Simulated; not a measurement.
Program: an electronic-structure code. Geometries: PBE0-D4/def2-TZVP. ΔE: electronic, gas phase. CCSD(T)/CBS adds triple-zeta CCSD(T) − MP2 to the extrapolated MP2 energy (def2 sets, frozen cores). Functionals use def2-TZVPP. B3LYP here is the variant with VWN-RPA as its local correlation; programs differ in this. Each species was taken in one conformer, which may not be the lowest.

Consider the formal exchange of groups at the Si–H bond: `B[SiH2]N=C` + `CC(=S)C(C)F` → `B[SiH](C)N=C` + `CC(=S)CF`.

| level | ΔE (kJ/mol) |
| --- | --- |
| PBE-D4 | -26.9 |
| PBE0-D4 | -26.7 |
| ωB97X-V | -22.8 |
| ωB97M-V | -25.2 |
| B3LYP | -27.4 |
| HF/def2-TZVPP | -23.4 |
| MP2/def2-QZVPP | -24.5 |
| HF/CBS(def2) | -23.7 |

(1) What does CCSD(T)/CBS give? (Best estimate.)

Largest T1 diagnostic among the species: 0.015.

Results:

(1) Computed: -23.7 kJ/mol. The listed levels differ from it by -3.2, -3.0, 0.9, -1.5, -3.7, 0.3, -0.8, 0.0 kJ/mol.

CCSD(T)/CBS has its own doubt, a few kJ/mol and more with outer-core shells, so smaller differences from it don't rank the levels.

Wall times of runs on species here: PBE0-D4/def2-TZVP vibrational analysis (2 runs), 1.8 to 2.3 min each. They ran on 2 to 4 threads of AMD EPYC 7B13 (where recorded). Some shared hosts; development build.
